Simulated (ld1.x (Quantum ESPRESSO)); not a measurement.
Pseudopotential generation for tellurium (Te): PAW, Wu–Cohen, scalar-relativistic.

```json
{
  "Element": "tellurium (Te)",
  "Generator": "ld1.x (Quantum ESPRESSO) 7.5",
  "Type": "PAW",
  "Functional": "Wu–Cohen",
  "Relativity": "scalar-relativistic",
  "Frozen core": "[Kr] 4d10",
  "Valence charge": "6",
  "Reference configuration": "5s2 5p2 (charge +2)",
  "Partial waves": "5s (bound): rcut 1.55, rcutus 2.10 bohr; 5s channel at -2.1 Ry: rcut 1.55, rcutus 2.10 bohr; 5p (bound): rcut 1.85, rcutus 1.95 bohr; 5p channel at -1.3 Ry: rcut 1.85, rcutus 1.95 bohr; 5d channel at -0.2 Ry: rcut 1.50, rcutus 2.00 bohr; 5d channel at 1.15 Ry: rcut 1.50, rcutus 2.00 bohr",
  "Local potential": "all-electron potential smoothed inside 1.50 bohr (lloc = -2)",
  "Core correction": "Bessel-smoothed model core inside 1.15 bohr",
  "Augmentation charge": "BESSEL, radius 1.45 bohr"
}
```

(1) Is a potential produced?

Answers

(1) No. ld1.x (Quantum ESPRESSO) 7.5 stopped with "new_paw_hamiltonian: negative rho": the spherical valence density built from the smooth waves and the augmentation charge turned negative at some radius.

Cost: the run behind this lasted 0.15 s of wall time on one thread (processor not recorded).
